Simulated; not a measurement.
The numbers below are computed, except where a source is named.
All-electron atom: neutral xenon in [Xe].

Code: a radial shooting solver on a logarithmic mesh with Libxc functionals. Model: scalar-relativistic Kohn-Sham, PBE, spin-unpolarised, spherical densities, finite nucleus; Fermi nuclear charge, rms radius 4.7859 fm.

Energy parts (eV):
| part | energy |
|---|---|
| total | -202644.210 |
| kinetic | 213086.415 |
| electron-nucleus | -490460.693 |
| Hartree | 79807.130 |
| exchange-correlation | -5077.063 |

Orbitals (lengths in bohr, moments of r in powers of bohr; r(90%) holds 90 % of the orbital's charge):
[
 {"orbital": "1s", "occ.": "2", "eigenvalue (eV)": "-34370.41", "<r^4>": "2.434e-06", "r(90%)": "0.0480", "<r>": "0.02666", "<r^2>": "0.0009638"},
 {"orbital": "2s", "occ.": "2", "eigenvalue (eV)": "-5349.172", "<r^4>": "0.0004121", "r(90%)": "0.177", "<r>": "0.1146", "<r^2>": "0.01549"},
 {"orbital": "2p", "occ.": "6", "eigenvalue (eV)": "-4799.932", "<r^4>": "0.0002986", "r(90%)": "0.163", "<r>": "0.1003", "<r^2>": "0.01228"},
 {"orbital": "3s", "occ.": "2", "eigenvalue (eV)": "-1094.125", "<r^4>": "0.01748", "r(90%)": "0.450", "<r>": "0.3064", "<r^2>": "0.1073"},
 {"orbital": "3p", "occ.": "6", "eigenvalue (eV)": "-916.7169", "<r^4>": "0.01833", "r(90%)": "0.456", "<r>": "0.3044", "<r^2>": "0.1074"},
 {"orbital": "3d", "occ.": "10", "eigenvalue (eV)": "-653.6079", "<r^4>": "0.01583", "r(90%)": "0.441", "<r>": "0.2809", "<r^2>": "0.09328"},
 {"orbital": "4s", "occ.": "2", "eigenvalue (eV)": "-197.4426", "<r^4>": "0.4937", "r(90%)": "1.03", "<r>": "0.7167", "<r^2>": "0.5800"},
 {"orbital": "4p", "occ.": "6", "eigenvalue (eV)": "-141.2692", "<r^4>": "0.6728", "r(90%)": "1.12", "<r>": "0.7649", "<r^2>": "0.6661"},
 {"orbital": "4d", "occ.": "10", "eigenvalue (eV)": "-59.3845", "<r^4>": "1.369", "r(90%)": "1.33", "<r>": "0.8768", "<r^2>": "0.8980"},
 {"orbital": "5s", "occ.": "2", "eigenvalue (eV)": "-19.7401", "<r^4>": "23.80", "r(90%)": "2.72", "<r>": "1.862", "<r^2>": "3.926"},
 {"orbital": "5p", "occ.": "6", "eigenvalue (eV)": "-8.2347", "<r^4>": "64.89", "r(90%)": "3.48", "<r>": "2.313", "<r^2>": "6.181"}
]

The highest occupied level is 5p at -8.235 eV. Summed over all electrons, <r^2> = 60.97 bohr^2, which gives a Langevin (diamagnetic) susceptibility term of -48.3 x 10^-6 cm^3/mol. The density falls to 0.001 e/bohr^3 at r = 4.41 bohr.

The calculation behind this took 0.15 s of wall time on one thread (processor not recorded).
